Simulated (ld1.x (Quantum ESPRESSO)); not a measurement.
## Scattering properties, PAW potential for berkelium

berkelium (Bk), PAW, made with ld1.x (Quantum ESPRESSO) 7.5 (PBE, scalar-relativistic). Core [Xe] 4f14 5d10, reference 5f9 6s2 6p6 6d0 7s1 7p1. Waves: 6s (bound): rcut 1.75, rcutus 2.20 bohr; 7s (bound): rcut 1.75, rcutus 2.20 bohr; 6p (bound): rcut 2.20, rcutus 2.65 bohr; 7p (bound): rcut 2.20, rcutus 2.65 bohr; 6d (bound, empty): rcut 3.30, rcutus 4.50 bohr; 6d channel at 2.05 Ry: rcut 3.30, rcutus 4.50 bohr; 5f (bound): rcut 1.00, rcutus 1.15 bohr; 5f channel at 2.05 Ry: rcut 1.00, rcutus 1.15 bohr. Local part: all-electron potential smoothed inside 1.25 bohr (lloc = -1). Core correction: Bessel-smoothed model core inside 0.60 bohr. Augmentation charge: PSQ, inside the norm-conserving radii.

The phase is arctan(r·u′/u) with u = r·R(r), unwrapped; energies in Ry, scanned from -6 to 5 Ry. A pole is an energy at which the radial function vanishes at the test radius. The pseudo phase is shifted by a multiple of π to meet the all-electron one at the reference energy, and phase errors are pseudo minus all-electron; the curves can meet again beyond the range given. Levels narrower than the energy grid can be missing from the lists of poles.

**Question.** For each channel, where are the poles, and over which energies does the pseudopotential scatter like the atom?

**Answer.**

```json
{"channel": "s", "radius (bohr)": "4.92", "reference energy (Ry)": "-0.37", "poles, all-electron": "-0.11, 2.12", "poles, pseudo": "-0.11, 2.13", "unbroken range about the reference energy with phases within 0.05 rad": "below 3.4", "phase error 1 Ry above the reference energy (rad)": "+0.004"}
{"channel": "p", "radius (bohr)": "4.92", "reference energy (Ry)": "-0.12", "poles, all-electron": "0.53, 3.06", "poles, pseudo": "0.56, 3.88", "unbroken range about the reference energy with phases within 0.05 rad": "below 1.1", "phase error 1 Ry above the reference energy (rad)": "+0.025"}
{"channel": "d", "radius (bohr)": "4.92", "reference energy (Ry)": "-0.16", "poles, all-electron": "-0.03, 1.64, 4.49", "poles, pseudo": "-0.04, 0.53, 1.66, 4.73", "unbroken range about the reference energy with phases within 0.05 rad": "below 0.1", "phase error 1 Ry above the reference energy (rad)": "-1.943"}
{"channel": "f", "radius (bohr)": "4.92", "reference energy (Ry)": "-0.39", "poles, all-electron": "1.25, 3.41", "poles, pseudo": "1.25, 3.41", "unbroken range about the reference energy with phases within 0.05 rad": "the whole range", "phase error 1 Ry above the reference energy (rad)": "+0.000"}
```

Note: ghost state, extra bound levels that the all-electron valence spectrum of the same l lacks: s at -107.5 eV (p not tested). A true bound ghost makes a file unfit for plane-wave use. Its overlap operator is not positive definite in a basis up to 400 Ry (lowest eigenvalue p -0.34), so the file is unfit for use: the generalised eigenproblem breaks down once the basis is large enough, and its test numbers describe a broken file.

Phases in the f channel:

```csv
E (Ry),all-electron,pseudo
-6.00,1.489,1.489
-5.48,1.486,1.486
-4.96,1.481,1.481
-4.44,1.476,1.476
-3.92,1.471,1.471
-3.40,1.464,1.464
-2.88,1.455,1.455
-2.36,1.444,1.444
-1.84,1.429,1.429
-1.32,1.406,1.406
-0.80,1.369,1.369
-0.28,1.308,1.308
0.24,1.006,1.006
0.76,-1.199,-1.199
1.28,-1.580,-1.580
1.80,-1.789,-1.789
2.32,-4.037,-4.037
2.84,-4.608,-4.608
3.36,-4.705,-4.705
3.88,-4.774,-4.774
4.40,-4.900,-4.900
4.92,-6.784,-6.783
```

Timing: the calculation behind this needed 3.8 s of wall time on one thread (processor not recorded).
